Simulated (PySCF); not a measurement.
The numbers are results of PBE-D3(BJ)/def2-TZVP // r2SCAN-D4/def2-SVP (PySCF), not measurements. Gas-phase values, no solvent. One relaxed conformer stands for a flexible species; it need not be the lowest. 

Reference species: [Hf(OCH3)3(Cl)] (neutral, multiplicity 1).

```yaml
HOMO: -6.45 eV
charge on the central atom (Mulliken): 1.23 e
mean_distance_from_the_central_atom_to_its_bonded_neighbours: 2.043 Å
HOMO–LUMO gap: 5.76 eV
```

Changed species: [Hf(OCH3)3(OH)] (Y = OH; the reference has Y = Cl).

**Question.** What does the change do to the HOMO, charge on the central atom (Mulliken), mean distance from the central atom to its bonded neighbours and HOMO–LUMO gap?

**Answer.** the HOMO rises by 0.47 eV, to -5.98 eV; the charge on the central atom (Mulliken) rises by 0.06 e, to 1.29 e; the mean distance from the central atom to its bonded neighbours drops by 0.102 Å, to 1.941 Å; the HOMO–LUMO gap falls by 0.32 eV, to 5.44 eV.
